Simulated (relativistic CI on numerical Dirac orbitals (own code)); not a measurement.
# Inner-shell lines of Ra⁵⁹⁺

Computed by Dirac-Coulomb-Breit CI, separate exchange-only KLI orbitals for each configuration, model QED (radiative potential, 1s self-energy scaled to tabulated hydrogen-like ionisation energies), unscaled Slater integrals (own radial code, finite nucleus).

Configuration list (outside the closed core [Ne] 3s2 3d10): 3p6.4s, 3p5.4s2, 3p5.4s.4d, 3p5.4s.5s, 3p5.4p.5s, 3p6.4p, 3p5.4p.4d. Levels of other configurations are missing.

The table holds the strongest lines. The upper levels have an inner-shell vacancy. Auger decay, open to those above the ionisation limit, is not computed, and radiative decays to configurations outside the model are missing too. Absolute energies can be off by a few tenths of a per cent, so close lines can change order. LS names give the leading component, which can be well under half, for lower levels too. Brackets number the levels in order of energy.

```csv
λ (Å),Upper,Lower,A (s⁻¹),gA (s⁻¹)
4.05563,3p5.4s2 2P°_3/2 [4],3p6.4s 2S_1/2 [1],4.05e+13,1.62e+14
3.42222,3p5.4p.4d 4D_3/2 [21],3p6.4p 2P°_1/2 [2],1.68e+13,6.73e+13
3.41177,3p5.4s.4d 4P°_3/2 [6],3p6.4s 2S_1/2 [1],1.19e+13,4.75e+13
3.41034,3p5.4p.4d 4D_5/2 [39],3p6.4p 2P°_3/2 [3],8.49e+12,5.10e+13
3.40697,3p5.4p.4d 2D_3/2 [41],3p6.4p 2P°_3/2 [3],1.79e+13,7.17e+13
3.40608,3p5.4s.4d 2P°_1/2 [9],3p6.4s 2S_1/2 [1],2.98e+13,5.97e+13
3.38044,3p5.4p.4d 2D_3/2 [47],3p6.4p 2P°_3/2 [3],2.61e+13,1.04e+14
3.36646,3p5.4p.4d 2D_5/2 [50],3p6.4p 2P°_3/2 [3],1.02e+14,6.15e+14
3.36046,3p5.4p.4d 2P_3/2 [52],3p6.4p 2P°_3/2 [3],7.95e+13,3.18e+14
3.35882,3p5.4p.4d 2P_1/2 [31],3p6.4p 2P°_1/2 [2],2.72e+14,5.45e+14
3.35869,3p5.4s.4d 2P°_3/2 [14],3p6.4s 2S_1/2 [1],2.56e+14,1.02e+15
3.3577,3p5.4p.4d 2D_5/2 [54],3p6.4p 2P°_3/2 [3],1.52e+14,9.15e+14
3.35755,3p5.4p.4d 2D_3/2 [33],3p6.4p 2P°_1/2 [2],2.64e+14,1.06e+15
3.35727,3p5.4p.4d 2P_1/2 [55],3p6.4p 2P°_3/2 [3],1.63e+14,3.26e+14
3.35385,3p5.4s.4d 2P°_1/2 [16],3p6.4s 2S_1/2 [1],2.63e+14,5.26e+14
3.35239,3p5.4s.4d 2D°_3/2 [18],3p6.4s 2S_1/2 [1],1.99e+13,7.97e+13
3.34813,3p5.4p.4d 2P_3/2 [57],3p6.4p 2P°_3/2 [3],1.66e+14,6.62e+14
3.34473,3p5.4p.4d 2S_1/2 [59],3p6.4p 2P°_3/2 [3],1.12e+14,2.25e+14
3.34102,3p5.4p.4d 2D_5/2 [60],3p6.4p 2P°_3/2 [3],1.95e+13,1.17e+14
3.2676,3p5.4s2 2P°_1/2 [27],3p6.4s 2S_1/2 [1],1.71e+13,3.42e+13
2.83752,3p5.4p.4d 2D_3/2 [72],3p6.4p 2P°_1/2 [2],1.11e+14,4.45e+14
2.83517,3p5.4p.4d 4D_3/2 [84],3p6.4p 2P°_3/2 [3],5.04e+13,2.02e+14
2.83434,3p5.4s.4d 4D°_1/2 [64],3p6.4s 2S_1/2 [1],1.18e+14,2.35e+14
2.83172,3p5.4s.4d 2P°_3/2 [66],3p6.4s 2S_1/2 [1],1.14e+14,4.58e+14
2.83096,3p5.4p.4d 4D_3/2 [87],3p6.4p 2P°_3/2 [3],6.59e+13,2.64e+14
2.83018,3p5.4p.4d 2D_5/2 [88],3p6.4p 2P°_3/2 [3],1.09e+14,6.51e+14
2.83003,3p5.4p.4d 4P_1/2 [89],3p6.4p 2P°_3/2 [3],1.16e+14,2.33e+14
2.82816,3p5.4p.4d 2P_1/2 [73],3p6.4p 2P°_1/2 [2],1.18e+14,2.37e+14
2.6563,3p5.4s.5s 2P°_3/2 [80],3p6.4s 2S_1/2 [1],1.71e+13,6.86e+13
2.65596,3p5.4p.5s 2P_1/2 [92],3p6.4p 2P°_1/2 [2],2.24e+13,4.49e+13
2.65545,3p5.4p.5s 2D_3/2 [93],3p6.4p 2P°_1/2 [2],2.17e+13,8.68e+13
2.65483,3p5.4s.5s 2P°_1/2 [81],3p6.4s 2S_1/2 [1],2.17e+13,4.35e+13
2.65394,3p5.4p.5s 2D_5/2 [105],3p6.4p 2P°_3/2 [3],2.05e+13,1.23e+14
2.65032,3p5.4p.5s 2P_3/2 [107],3p6.4p 2P°_3/2 [3],1.54e+13,6.18e+13
2.29206,3p5.4p.5s 2D_5/2 [116],3p6.4p 2P°_3/2 [3],7.35e+12,4.41e+13
```

Cost: the calculation behind this needed 0.29 s on one thread (processor not recorded).
